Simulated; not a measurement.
Species: CH$_{4}$Si$_{2}$ with one electron removed (charge 1, multiplicity 2), formula CH₄Si₂.

Q: How many basis functions does frozen-core CCSD(T)/cc-pVTZ // B3LYP-D3(BJ)/def2-TZVP run with an electronic-structure code use, how many core orbitals are frozen, and how many electrons are correlated?

A: 154 basis functions and 11 frozen orbitals, which leaves 15 correlated electrons. Core time is roughly a minute.
